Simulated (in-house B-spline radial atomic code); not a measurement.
Orbital energies and mean radii along the 38-electron series, configuration [Kr] 4d2. The effective charge is n√(-2ε), a non-relativistic measure. Computed with a radial B-spline atomic code at the basis-set limit: Dirac-Hartree-Fock, average of the configuration, finite nuclei.

For ions that NIST doesn't list, the configuration is carried over from the isoelectronic series.

```
  ion    Z  energy of 3d5/2 (Eh)  mean radius of 3d5/2 (bohr)  energy of 4p3/2 (Eh)  mean radius of 4p3/2 (bohr)  energy of 4d5/2 (Eh)  mean radius of 4d5/2 (bohr)  effective charge of 3d5/2
Fm62+  100               -297.47                      0.12411               -162.75                      0.28011               -149.56                      0.27397                     73.174
Md63+  101                     ?                            ?                     ?                            ?                     ?                            ?                          ?
No64+  102                     ?                            ?                     ?                            ?                     ?                            ?                          ?
Lr65+  103               -322.42                      0.11973               -177.27                       0.2691               -163.05                      0.26316                     76.181
Rf66+  104               -330.96                      0.11833               -182.25                       0.2656               -167.68                      0.25975                     77.183
Db67+  105               -339.61                      0.11697               -187.31                      0.26219               -172.37                      0.25642                     78.185
Sg68+  106               -348.37                      0.11563               -192.43                      0.25885               -177.12                      0.25317                     79.187
Bh69+  107               -357.23                      0.11433               -197.64                      0.25559               -181.94                         0.25                     80.189
Hs70+  108               -366.21                      0.11305               -202.91                      0.25241               -186.83                       0.2469                      81.19
Mt71+  109                -375.3                       0.1118               -208.26                      0.24929               -191.78                      0.24388                     82.191
Ds72+  110                -384.5                      0.11058               -213.68                      0.24624               -196.79                      0.24093                     83.192
Rg73+  111                     ?                            ?                     ?                            ?                     ?                            ?                          ?
Cn74+  112               -403.22                      0.10821               -224.75                      0.24034               -207.02                      0.23523                     85.193
Fl76+  114               -422.38                      0.10594               -236.12                      0.23469                -217.5                      0.22979                     87.194
Mc77+  115               -432.12                      0.10483               -241.91                      0.23196               -222.84                      0.22716                     88.194
Lv78+  116               -441.97                      0.10375               -247.79                      0.22928               -228.24                      0.22459                     89.194
Ts79+  117               -451.93                       0.1027               -253.73                      0.22665               -233.71                      0.22207                     90.193
Og80+  118                  -462                      0.10166               -259.76                      0.22408               -239.25                      0.21961                     91.192
```

Task: Fill in the row of Md63+.

Result: energy of 3d5/2 (Eh): -305.68; mean radius of 3d5/2 (bohr): 0.12262; energy of 4p3/2 (Eh): -167.52; mean radius of 4p3/2 (bohr): 0.27635; energy of 4d5/2 (Eh): -153.99; mean radius of 4d5/2 (bohr): 0.27027; effective charge of 3d5/2: 74.177.

Task: Fill in the row of No64+.

Result: energy of 3d5/2 (Eh): -313.99; mean radius of 3d5/2 (bohr): 0.12116; energy of 4p3/2 (Eh): -172.36; mean radius of 4p3/2 (bohr): 0.27268; energy of 4d5/2 (Eh): -158.49; mean radius of 4d5/2 (bohr): 0.26667; effective charge of 3d5/2: 75.179.

Task: Fill in the row of Rg73+.

Result: energy of 3d5/2 (Eh): -393.8; mean radius of 3d5/2 (bohr): 0.10938; energy of 4p3/2 (Eh): -219.18; mean radius of 4p3/2 (bohr): 0.24326; energy of 4d5/2 (Eh): -201.87; mean radius of 4d5/2 (bohr): 0.23805; effective charge of 3d5/2: 84.193.

Task: How does the screening of 3d5/2 change?

Result: Z less the effective charge goes from 26.83 at Z = 100 to 26.81 at Z = 118.

Time and hardware: 18 timed runs behind this took 0.44 to 0.92 s of wall time each (median 0.7 s), on one thread (processor not recorded).
